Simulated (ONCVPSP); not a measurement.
## Hardness and transferability of assorted potentials

Generated with ld1.x 7.5 (TM, RRKJ, ultrasoft, PAW), atompaw 4.2 or ONCVPSP 4.0.1. The cutoff is in Ry: for ld1.x and atompaw files where the sum of valence levels is converged to 10 mRy in a Bessel basis, for ONCV files where the hardest occupied wave has 1 mHa per electron of residual kinetic energy. The error is the largest all-electron minus pseudo excitation energy over each file’s own four to seven test configurations (ionisations up to +4, promotions, holes and added fractions of an electron), all of which were solved. The labels leave out finer settings (local radius, basis sizes, second energies), which also bear on the numbers. Spin-polarised tests are not counted. The rows are a selection from randomly drawn settings: files with unsolved tests, undetermined cutoffs or missed reference levels are left out.

A true bound ghost makes a file unfit for plane-wave use even where its test errors are small: the radial tests pick states by their node count and pass the ghost by.

```csv
element,potential,cutoff (Ry),largest error (meV),bound ghosts
O,"ONCV, LDA (Perdew-Wang 92), non-relativistic, rc 0.65/1.85/1.55 (spd), local s, core correction no, reference 2s2 2p4, qcut 7.9/6.7/6.1, projectors 0/2/2",132,+1872,none
Sc,"ONCV, PW91, scalar-relativistic, rc 1.55/2.00/2.45 (spd), local smoothed, core correction yes, reference 3s2 3p6 3d1 4s1 4p1, qcut 9.7/8.5/5.3, projectors 2/2/2",50,+261,none
Fe,"ONCV, PBE, scalar-relativistic, rc 1.50/1.05/1.35 (spd), local smoothed, core correction yes, reference 3s2 3p6 3d6 4s1, qcut 10.5/14.9/9.7, projectors 3/2/2",108,-89,none
As,"ONCV, PBE, scalar-relativistic, rc 1.10/0.95/0.65/1.05 (spdf), local d, core correction yes, reference 3s2 3p6 3d10 4s1.5 4p3.5, qcut 8.6/11.4/24.4/11.8, projectors 2/2/0/2",454,-5.0,none
Os,"ONCV, PBE, scalar-relativistic, rc 1.45/1.60/1.50 (spd), local smoothed, core correction yes, reference 5s2 5p6 5d6 6s1.5, qcut 8.1/8.9/7, projectors 2/2/2",52,-7.1,none
Os,"ONCV, PBE, fully relativistic, rc 1.85/2.00/1.60 (spd), local smoothed, core correction yes, reference 5s2 5p6 5d6 6s1.5, qcut 8.4/6.2/6.9, projectors 2/2/3",48,-8.2,none
Pa,"ONCV, PBE, scalar-relativistic, rc 2.75/2.95/2.95/1.85 (spdf), local smoothed, core correction yes, reference 5f2 6s2 6p6 6d1.5 7s1.5, qcut 5.3/3.6/3.3/10.6, projectors 2/1/2/2",78,-58,none
```

(1) Fill in the row for Ge: ONCV, PBEsol, non-relativistic, rc 1.86/2.56/1.10 (spd), local smoothed, core correction yes, reference 3d10 4s1.5 4p2.5, qcut 4.8/3.7/16.9, projectors 2/2/1.

(2) Fill in the row for Ra: ONCV, LDA (Perdew-Zunger), scalar-relativistic, rc 2.95/2.10/3.05 (spd), local smoothed, core correction yes, reference 6s2 6p6 7s2, qcut 4.5/4.5/3.7, projectors 2/2/2.

Results:

(1) cutoff 202 Ry, largest error -76 meV, bound ghosts: none.

(2) cutoff 17 Ry, largest error -9.9 meV, bound ghosts: s.

Run times: 9 timed runs behind this needed 1.8 to 6.7 s of wall time each (median 4.5 s), on one thread (processor not recorded).
